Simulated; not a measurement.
Reactions of F2H4O3Si2, SMILES `O[SiH](O)O[SiH](F)F`.

Calculated with an electronic-structure code (gas phase, PBE0-D4/def2-TZVP geometries, no zero-point term in ΔE). CCSD(T)/CBS is the MP2 limit (def2-TZVPP, def2-QZVPP) plus CCSD(T) − MP2 in def2-TZVPP, frozen cores. This one scheme is used for every species. Functionals use def2-TZVPP. B3LYP here is the variant with VWN-RPA as its local correlation; programs differ in this. For Ge outer-core shells are correlated without core-valence functions, which leaves a few kJ/mol of doubt a bond. Scalar relativity is left out up to krypton. One conformer a species, not always the lowest.

```tsv
reaction	B3LYP-D4 (kJ/mol)	ωB97X-V (kJ/mol)	MP2/CBS(def2) (kJ/mol)
`O[SiH](O)O[SiH](F)F` + `F[SiH3]` → `F[SiH2]F` + `O[SiH](O)O[SiH2]F`	14	13	11
`O[SiH](O)O[SiH](F)F` + `NB(O)Cl` → `O[SiH](O)O[SiH](O)F` + `NB(F)Cl`	25	24	30
`O[SiH](O)O[SiH](F)F` + `O[SiH2][O][GeH2][OH]` → `O[SiH2]O[SiH](F)F` + `[OH][GeH2][O][SiH](O)O`	-7	-7	-7
`O[SiH](O)O[SiH](F)F` + `C[SiH](Cl)Cl` → `O[SiH](O)C[SiH](Cl)Cl` + `O[SiH](F)F`	118	115	114
`O[SiH](O)O[SiH](F)F` + H₂O → `O[SiH](F)F` + `O[SiH](O)O`	21	16	20
`O[SiH](O)O[SiH](F)F` + `[OH][GeH3]` → `O[SiH2]O[SiH](F)F` + `[OH][GeH2][OH]`	83	80	80
`O[SiH](O)O[SiH](F)F` + `Cl[SiH2][S][GeH3]` → `F[SiH](F)S[SiH2]Cl` + `O[SiH](O)[O][GeH3]`	85	81	88
`O[SiH](O)O[SiH](F)F` + `CBOC(=O)O` → `O[SiH](O)O[Si](O)(F)F` + `CBOC=O`	-109	-103	-119
`O[SiH](O)O[SiH](F)F` + `N[SiH](Cl)Cl` → `F[SiH](F)N[SiH](Cl)Cl` + `O[SiH](O)O`	63	61	60
`O[SiH](O)O[SiH](F)F` + `CBC(C)F` → `O[SiH](O)O[Si](F)(F)F` + `CBCC`	-217	-215	-239
```

(1) Give the CCSD(T)/CBS values in the same order. (Estimate.)

Largest T1 diagnostic: 0.015, for `CBOC=O`.

Results:

(1) Computed: 12, 28, -7, 116, 21, 82, 88, -117, 61, -230 kJ/mol.

Wall-clock times of runs on species here (3 to 13 atoms): PBE0-D4/def2-TZVPP single point (28 runs), 0.2 to 14 s each on 2 to 4 threads, plus one NVIDIA H100 GPU for 7 of the runs; PBE0-D4/def2-TZVP vibrational analysis (18 runs), 0.8 s to 2.8 min each on 2 to 4 threads, plus one NVIDIA H100 GPU for 2 of the runs. They ran on various AMD EPYC, Arm Neoverse and Intel Xeon processors (where recorded). Some hosts and some GPUs were shared, and the program was a development build.
